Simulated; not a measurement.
Cartesian coordinates in Å:
```
C 0.618 -0.672 1.427
O 0.473 0.542 0.724
B -0.136 0.618 -0.479
O -0.206 1.854 -1.044
S -0.810 -0.916 -1.244
H 1.203 -1.396 0.852
H -0.356 -1.111 1.664
H 1.142 -0.454 2.357
H -0.642 1.881 -1.895
H -1.286 -0.347 -2.361
```

Total charge 0; spin multiplicity 1.

Question: List the PBE0/def2-TZVPP orbital energies in eV. (Estimate.)

Answer: Computed: Occupied: -2422.41, -523.11, -523.09, -279.56, -217.79, -186.21, -161.63, -161.52, -161.44, -29.41, -28.66, -20.70, -19.78, -16.05, -14.42, -13.11, -13.04, -12.04, -11.46, -10.80, -9.91, -8.79, -8.71, -7.72. Lowest empty: 0.12, 1.17, 1.30, 1.58, 2.58, 2.61, 3.11, 3.57.
